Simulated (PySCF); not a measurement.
Structure problem from calculated spectra and properties.

Formula: C8H10F2.

* Rotational structure: rotational constants A, B, C: 2.594, 1.044, 0.946 GHz [GFN2-xTB]
* Dipole: 2.39 D [PBE0/pcSseg-1]
* 1H NMR: chemical shifts (computed TMS as zero) by class: 6.58 (1 H), 6.38 (1 H), 5.53 (1 H), 2.96 (1 H), 2.74 (1 H), 2.59 (1 H), 2.01 (1 H), 1.56 (1 H), 1.27 (1 H), 0.99 (1 H) ppm [GIAO PBE0/pcSseg-1]
* NMR, other nuclei: isotropic shieldings of nuclei other than C and H, by class: 306 (1 F), 314 (1 F) ppm [GIAO PBE0/pcSseg-1]
* 13C NMR: chemical shifts (computed TMS as zero) by class: 147.5 (1 C), 142.0 (1 C), 128.1 (1 C), 53.9 (1 C), 47.6 (1 C), 46.5 (1 C), 45.6 (1 C), 29.5 (1 C) ppm [GIAO PBE0/pcSseg-1]

The electronic properties come from PySCF, for the isolated species, density fitting. Levels stand in brackets. Geometry: GFN2-xTB, one conformer, isolated molecule. Each NMR value is the plain mean over a class of atoms that symmetry, rotation or inversion makes alike.

Task: Propose a structure and show how it fits.

Result: Numbering: `[F:1][CH:2]([F:3])[C@@H:4]1[CH2:5][C@@H:6]2[CH:7]=[CH:8][C@H:9]1[CH2:10]2`. Its formula, C8H10F2, gives 3 degrees of unsaturation: 2 rings and 1 π bond in the structure found. 8 carbons fall into 8 classes; from least to most shielded: alkene CH carbon [C7] (147.5 ppm), alkene CH carbon [C8] (142.0 ppm), CHF2 carbon [C2] (128.1 ppm), ring CH2 carbon [C10] (53.9 ppm), sp3 CH carbon [C4] (47.6 ppm), sp3 carbon at a ring junction [C9] (46.5 ppm), sp3 carbon at a ring junction [C6] (45.6 ppm), ring CH2 carbon [C5] (29.5 ppm). Hydrogen classes from least to most shielded: 1 H on an alkene CH carbon, C7 (6.58 ppm), 1 H on an alkene CH carbon, C8 (6.38 ppm), 1 H on a CHF2 carbon, C2 (5.53 ppm), 1 H on an sp3 carbon at a ring junction, C9 (2.96 ppm), 1 H on an sp3 carbon at a ring junction, C6 (2.74 ppm), 1 H on an sp3 CH carbon, C4 (2.59 ppm), 1 H on a ring CH2 carbon, C5 (2.01 ppm), 1 H on a ring CH2 carbon, C10 (1.56 ppm), 1 H on a ring CH2 carbon, C10 (1.27 ppm), 1 H on a ring CH2 carbon, C5 (0.99 ppm). The other shieldings belong to: 306 ppm, fluorine of a CF2 group [F3]; 314 ppm, fluorine of a CF2 group [F1]. The optimised geometry has point group C1 and is an asymmetric top. Structure: `FC(F)[C@@H]1C[C@@H]2C=C[C@H]1C2`. Computed isomers that give other values at the same levels: `C=C/C(C=C(F)F)=C\CC` (13C chemical shifts (computed TMS as zero) by class: 168.6 (1 C), 142.2 (1 C), 138.9 (1 C), 135.4 (1 C), 129.0 (1 C), 90.1 (1 C), 26.8 (1 C), 16.3 (1 C) ppm); `C=C(/C=C\F)C(=C)CCF` (13C chemical shifts (computed TMS as zero) by class: 158.2 (1 C), 153.2 (1 C), 151.4 (1 C), 123.9 (1 C), 123.5 (1 C), 121.1 (1 C), 86.3 (1 C), 48.0 (1 C) ppm); `C=CC(=C)C(=C)CC(F)F` (13C chemical shifts (computed TMS as zero) by class: 158.1 (1 C), 148.0 (1 C), 146.6 (1 C), 127.6 (1 C), 127.2 (1 C), 123.7 (1 C), 121.4 (1 C), 51.9 (1 C) ppm). The assignments are read from this structure; whether some other isomer fits the data as well wasn't checked. The mirror image fits equally.

Timing: 4 timed runs behind this (PBE0/pcSseg-1 NMR shielding; inputs of 20 atoms) needed 36 s to 3.6 min of wall time each, on one thread of Arm Neoverse V2 or Intel Xeon at 2.5 GHz (where recorded). Some hosts were shared, so the times are rough.
